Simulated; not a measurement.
A set of 12 reactions (group exchange), with CCSD(T)/CBS values in kJ/mol:

| reaction | ΔE |
| --- | --- |
| `[CH3][AlH][B](F)[GeH3]` + `C#COC` → `C#C[O][AlH][CH3]` + `C[B](F)[GeH3]` | -304.1 |
| `CC([SeH])=C=N` + `C[O][GeH3]` → `C[O][GeH2][SeH]` + `CC=C=N` | -109.3 |
| `F[Si](F)(F)[SeH]` + `[CH3][AlH][OH]` → `[CH3][Al]([OH])[SeH]` + `F[SiH](F)F` | -75.7 |
| `[CH3][Cd][O]C(C)(C)C` + `CC(C)F` → `[CH3][Cd][F]` + `CC(C)OC(C)(C)C` | -31.6 |
| `O=C[BH][GeH3]` + `O[SiH3]` → `O[SiH2][BH][GeH3]` + `C=O` | 16.2 |
| `C[CH2][InH][F]` + SiH₄ → `[F][InH][SiH3]` + `CC` | -52.3 |
| `[CH3][AlH][TeH]` + `O[SiH](O)S` → `O[Si](O)(S)[TeH]` + `[CH3][AlH2]` | 69.4 |
| `C[SiH2][SiH]1C=N1` + `OC(F)F` → `O[SiH]1C=N1` + `C[SiH2]C(F)F` | -79.2 |
| `O[SiH2]O[SiH](O)O` + `OCF` → `O[SiH](O)O[SiH](O)F` + CH₃OH | -208.9 |
| `CCCCC(CC)CO` + CH₄ → `CCC(C)CO` + `CCCC` | 2.7 |
| `[Cl][InH][SeH]` + `[OH][GeH2][SH]` → `[OH][GeH]([SH])[SeH]` + `[Cl][InH2]` | 52.0 |
| `FC(Cl)[TeH]` + `C#CS` → `SC#C[TeH]` + `FCCl` | -35.4 |

Isolated molecules relaxed with PBE0-D4/def2-TZVP; ΔE leaves out vibrations. CCSD(T)/CBS adds triple-zeta CCSD(T) − MP2 to the extrapolated MP2 energy (def2 sets, frozen cores). This one scheme is used for every species. Functionals use def2-TZVPP. B3LYP here is the variant with VWN-RPA as its local correlation; programs differ in this. Elements past krypton have def2 core potentials. For Cd, Ge, In, Se, Te outer-core shells are correlated without core-valence functions, which leaves a few kJ/mol of doubt a bond. Scalar relativity is left out up to krypton. One conformer a species, not always the lowest.

Give the mean, mean absolute and largest difference (level minus CCSD(T)/CBS, kJ/mol) for: PBE-D4, PBE, r2SCAN, PBE0, B3LYP, HF/def2-TZVPP, MP2/def2-TZVPP, CCSD/def2-TZVPP, HF/def2-QZVPP, MP2/def2-QZVPP, SCS-MP2/def2-QZVPP, HF/CBS(def2), MP2/CBS(def2), CCSD/CBS(def2). (Estimate.)

The calculation gave: 
```
             level  mean  mean absolute  largest
            PBE-D4   4.5            9.7     26.7
               PBE   4.5           10.2     25.7
            r2SCAN   0.9            6.3     12.8
              PBE0   1.5            7.7     20.6
             B3LYP   0.3            5.3    -12.6
     HF/def2-TZVPP  -4.6            8.5    -16.4
    MP2/def2-TZVPP  -0.4            4.8    -13.2
   CCSD/def2-TZVPP  -0.2            3.2     -7.0
     HF/def2-QZVPP  -5.1            8.5    -16.6
    MP2/def2-QZVPP  -1.4            4.5    -15.3
SCS-MP2/def2-QZVPP  -1.0            3.6     -8.4
      HF/CBS(def2)  -5.1            8.6    -16.7
     MP2/CBS(def2)  -1.9            4.6    -16.1
    CCSD/CBS(def2)  -1.7            2.2     -5.3
```

The largest T1 diagnostic in the set is 0.018, for `O=C[BH][GeH3]` (customary mark 0.02).

CCSD(T)/CBS is a level of theory with its own doubt, and the functionals carry their triple-zeta basis error, so these figures describe this set and don't rank the functionals.

Wall times of runs on species here (4 to 27 atoms): PBE-D4/def2-TZVPP single point (48 runs), 0.3 to 16 s each on 2 to 4 threads, plus one NVIDIA H100 GPU for 6 of the runs; PBE0-D4/def2-TZVPP single point (48 runs), 0.25 to 16 s each on 2 to 4 threads, plus one NVIDIA H100 GPU for 6 of the runs; MP2/def2-QZVPP single point (38 runs), 3.5 to 37 s each on 2 to 4 threads, plus one NVIDIA H100 GPU for 8 of the runs; CCSD(T)/def2-QZVPP single point (10 runs), 4.8 s to 6.2 min each on 2 to 4 threads, plus one NVIDIA H100 GPU for one of the runs; CCSD(T)/def2-TZVPP single point (48 runs), 0.55 s to 9.4 min each on 2 to 4 threads, plus one NVIDIA H100 GPU for 8 of the runs; PBE0-D4/def2-TZVP vibrational analysis (36 runs), 1.7 s to 3.7 min each on 2 to 4 threads. They ran on various AMD EPYC, Arm Neoverse and Intel Xeon processors (where recorded). Some hosts and some GPUs were shared with other jobs. The program was a development build.
